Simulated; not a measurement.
Basis sets compared for MoO2(NHtBu)2 (C₈H₂₀MoN₂O₂). Charge 0, multiplicity 1. Geometry PBE-D4/def2-SVP. The program on 4 threads of Intel Xeon Platinum 8488C on a shared host; times are rough, and most runs start from earlier orbitals.

```xyz
33

Mo   -1.2821    0.0155   -1.1798
O    -1.9863   -1.3534   -0.4258
O    -2.1302    0.6037   -2.5422
N     0.4994   -0.4416   -1.8321
C     1.4798   -1.5024   -1.5214
C     1.2493   -2.6923   -2.4772
C     2.8922   -0.9222   -1.7260
C     1.3121   -1.9607   -0.0653
H     0.7480    0.0389   -2.7075
H     1.9919   -3.4979   -2.3016
H     0.2343   -3.1130   -2.3296
H     1.3372   -2.3702   -3.5353
H     3.0359   -0.5827   -2.7738
H     3.6676   -1.6858   -1.5128
H     3.0603   -0.0556   -1.0551
H     0.2861   -2.3361    0.1204
H     1.5124   -1.1247    0.6349
H     2.0251   -2.7774    0.1635
N    -1.2253    1.5002    0.0853
C    -1.3057    1.6223    1.5556
C    -0.7853    0.3386    2.2187
C    -0.4358    2.8199    1.9834
C    -2.7766    1.8622    1.9576
H    -1.3488    2.4188   -0.3622
H    -0.8703    0.4162    3.3208
H    -1.3652   -0.5461    1.8887
H     0.2818    0.1717    1.9683
H     0.6201    2.6635    1.6833
H    -0.4705    2.9606    3.0829
H    -0.7940    3.7608    1.5141
H    -3.4039    1.0002    1.6531
H    -3.1775    2.7706    1.4624
H    -2.8759    1.9982    3.0544
```

In the def2 sets Mo takes a core potential; there is no spin–orbit coupling.

Binding counts from free atoms (Mo septet, O triplet, N quartet, C triplet, H doublet) in the same basis, without a counterpoise term.

| level | functions | energy (Eh) | HOMO (eV) | LUMO (eV) | binding per atom (eV) | wall time |
| --- | --- | --- | --- | --- | --- | --- |
| PBE-D4/def2-SVP | 299 | -644.1399 | -5.40 | -2.49 | 4.36 | 5 s |
| PBE0-D4/def2-SVP | 299 | -644.1201 | -6.70 | -1.74 | 4.24 | 9.5 s |

Question: Estimate the rows for PBE-D4/def2-TZVP, PBE0-D4/def2-TZVP (with forces).

Answer: 
```csv
level,functions,energy (Eh),HOMO (eV),LUMO (eV),binding per atom (eV),wall time
PBE-D4/def2-TZVP,532,-644.8012,-5.49,-2.58,4.32,9.5 s
PBE0-D4/def2-TZVP (with forces),532,-644.7732,-6.74,-1.77,4.19,38 s
```
